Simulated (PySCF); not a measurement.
Geometry:
```csv
atom,x (Å),y (Å),z (Å)
Al1,1.206,-0.020,0.854
C2,0.962,-0.061,2.797
H3,-0.096,0.044,3.089
H4,1.520,0.748,3.298
H5,1.326,-1.009,3.228
C6,2.974,-0.011,0.011
H7,2.918,-0.121,-1.085
H8,3.613,-0.827,0.387
H9,3.512,0.930,0.215
O10,0.169,1.347,0.121
C11,-0.871,1.248,-0.608
C12,-1.488,2.542,-1.033
C13,-1.430,0.025,-1.009
C14,-0.888,-1.217,-0.643
C15,-1.527,-2.489,-1.103
O16,0.151,-1.353,0.079
H17,-2.380,2.404,-1.655
H18,-1.749,3.124,-0.135
H19,-0.739,3.130,-1.585
H20,-2.323,0.040,-1.632
H21,-2.415,-2.320,-1.723
H22,-1.800,-3.090,-0.221
H23,-0.787,-3.076,-1.669
```

- B3LYP/pcSseg-1 (pcSseg-2 on Al) with gauge-including orbitals
- PBE0-D3(BJ)/def2-SVP geometry
- code: PySCF 2.14.0 with density-fitted response routines
- gas phase, a single conformation, fast rotation and ring inversion assumed for equivalent nuclei, non-relativistic

Shifts are taken against calculated references (same method and geometry level): TMS for ¹³C, ¹H; ²⁷Al against [Al(H2O)6]3+; H2O for ¹⁷O.

| atoms | nucleus | count | δ (ppm) |
| --- | --- | --- | --- |
| H17/H18/H19/H21/H22/H23 | ¹H | 6 | ? |
| H20 | ¹H | 1 | ? |
| Al1 | ²⁷Al | 1 | 166.5 |
| H3/H4/H5/H7/H8/H9 | ¹H | 6 | -0.79 |
| C11/C14 | ¹³C | 2 | ? |
| C13 | ¹³C | 1 | 105.5 |
| O10/O16 | ¹⁷O | 2 | 318.1 |
| C2/C6 | ¹³C | 2 | -12.8 |
| C12/C15 | ¹³C | 2 | 28.5 |

Fill in the missing shifts.

## Answers


- C11/C14: 199.5 ppm, carbon bonded to 2 C, O
- H20: 5.30 ppm, hydrogen on a carbon bonded to 2 C
- H17/H18/H19/H21/H22/H23: 2.01 ppm, hydrogen on a carbon bonded to C

Shifts are as computed, not scaled to solution data. Of 1328 compounds with measured shifts, 309 miss one by over three times the rms of a fit or turn the order of signals round; such compounds aren't used in these exercises. Signals without a measured value on file couldn't be tested in this way. Unscaled 17O shifts of doubly bonded oxygen tend to come out too high, by tens of ppm or more. Experimental scales use liquid or dissolved standards, which lie at an offset from isolated H2O (liquid H2O: subtract about 36 ppm).

The B3LYP/pcSseg-1 Al:pcSseg-2 NMR shielding run behind this (23 atoms in its input) took 26 s (wall time) on 2 threads of Intel Xeon 6975P-C, with a peak memory of 2.1 GiB. The host was shared with other jobs.
